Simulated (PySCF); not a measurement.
Delta-SCF ions had no search for a lower state. Excitations are Tamm–Dancoff values on a coarser integration grid. The basis has no diffuse functions, so Rydberg states are missing or too high.

Cartesian coordinates (Å):
```xyz
12

C      1.6161    -0.2147    -1.3107
Si     0.9360     0.8732    -0.1965
C     -0.6268     0.5562     0.7743
C     -1.2670    -0.7969     0.4843
H      1.1767    -1.1805    -1.5325
H      2.5272     0.0172    -1.8500
H      1.5753     2.1838     0.0731
H     -0.3863     0.6528     1.8393
H     -1.3269     1.3720     0.5600
H     -1.5358    -0.8902    -0.5700
H     -0.5851    -1.6165     0.7203
H     -2.1755    -0.9380     1.0741
```
Charge 0, spin multiplicity 1.

Question: What S1–T1 gap (TDA), dipole moment, vertical ionisation energy (Delta-SCF), HOMO–LUMO gap and LUMO does PBE0-D3(BJ)/def2-TZVP run with PySCF give?

Answer: 
```yaml
S1–T1 gap (TDA): 2.87 eV
dipole_moment: 1.76 D
vertical ionisation energy (Delta-SCF): 8.17 eV
HOMO–LUMO gap: 5.60 eV
LUMO: -0.61 eV
```
